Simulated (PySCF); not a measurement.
Field gradients from PBE0/pcSseg-1 densities (PySCF, non-relativistic) at GFN2-xTB geometries, isolated species, one conformer each; χzz is the principal value of largest magnitude, with Q(14N) = 0.02044 b, Q(17O) = −0.0256 b. GFN2-xTB bond lengths can be off by several hundredths of an ångström, more for odd bonds, and the gradients follow them. With a basis this small, the couplings can be 20 % off.

Question: These 14N couplings (χzz in MHz, η) are listed in rising order: (-6.064, 0.03); (-5.548, 0.13); (-4.829, 0.39); (-4.541, 0.05); (-4.269, 0.35); (-1.700, 0.22). Assign them to: N8 (nitrile nitrogen) in `[CH2:1]=[N:2][CH2:3][Si@@H:4]([Cl:5])[CH2:6][C:7]#[N:8]`; the enamine nitrogen of `CN(C)C1=CCCC=C1Cl`; the silicon-bound nitrogen of `N[Si@@H]1CC[C@H]1CCF`; the pyrrole-type nitrogen of `C=Cc1ccc2cccn2c1`; the primary amine nitrogen of `N[C@@H]1C=C[C@H]2C[C@@H]12`; the imine nitrogen of `[H]/N=C/CC(=C)C=C`.

Answer: -6.064 MHz, η 0.03: the enamine nitrogen of `CN(C)C1=CCCC=C1Cl`; -5.548 MHz, η 0.13: the primary amine nitrogen of `N[C@@H]1C=C[C@H]2C[C@@H]12`; -4.829 MHz, η 0.39: the imine nitrogen of `[H]/N=C/CC(=C)C=C`; -4.541 MHz, η 0.05: N8 (nitrile nitrogen) in `[CH2:1]=[N:2][CH2:3][Si@@H:4]([Cl:5])[CH2:6][C:7]#[N:8]`; -4.269 MHz, η 0.35: the silicon-bound nitrogen of `N[Si@@H]1CC[C@H]1CCF`; -1.700 MHz, η 0.22: the pyrrole-type nitrogen of `C=Cc1ccc2cccn2c1`.

Question: These 17O couplings (χzz in MHz, η) are listed in rising order: (-10.33, 0.32); (-9.412, 0.47); (8.840, 0.02). Assign them to: the silyl ether oxygen of `N#C[C@H]1CO[SiH2]C[SiH2]1`; the silanol oxygen of `C#C[Si@](N)(C=C)[SiH2]O`; the amide oxygen of `O=CN[Si@@H]1C=CC[SiH2]1`.

Answer: -10.33 MHz, η 0.32: the silyl ether oxygen of `N#C[C@H]1CO[SiH2]C[SiH2]1`; -9.412 MHz, η 0.47: the silanol oxygen of `C#C[Si@](N)(C=C)[SiH2]O`; 8.840 MHz, η 0.02: the amide oxygen of `O=CN[Si@@H]1C=CC[SiH2]1`.

All sites together:

```tsv
nucleus	site	Vzz (au)	η	χzz (MHz)
14N	N8 (nitrile nitrogen) in [CH2:1]=[N:2][CH2:3][Si@@H:4]([Cl:5])[CH2:6][C:7]#[N:8]	-0.945	0.05	-4.541
14N	the enamine nitrogen of CN(C)C1=CCCC=C1Cl	-1.263	0.03	-6.064
14N	the silicon-bound nitrogen of N[Si@@H]1CC[C@H]1CCF	-0.889	0.35	-4.269
14N	the pyrrole-type nitrogen of C=Cc1ccc2cccn2c1	-0.354	0.22	-1.700
14N	the primary amine nitrogen of N[C@@H]1C=C[C@H]2C[C@@H]12	-1.155	0.13	-5.548
14N	the imine nitrogen of [H]/N=C/CC(=C)C=C	-1.006	0.39	-4.829
17O	the silyl ether oxygen of N#C[C@H]1CO[SiH2]C[SiH2]1	1.717	0.32	-10.33
17O	the silanol oxygen of C#C[Si@](N)(C=C)[SiH2]O	1.565	0.47	-9.412
17O	the amide oxygen of O=CN[Si@@H]1C=CC[SiH2]1	-1.470	0.02	8.840
```

Run times: 9 timed runs behind this (PBE0/pcSseg-1 NMR shielding; inputs of 15 to 22 atoms) needed 20 s to 1.8 min of wall time each (median 64 s), on one thread of various Arm Neoverse and Intel Xeon processors (where recorded). Some hosts were shared, so the times are rough.
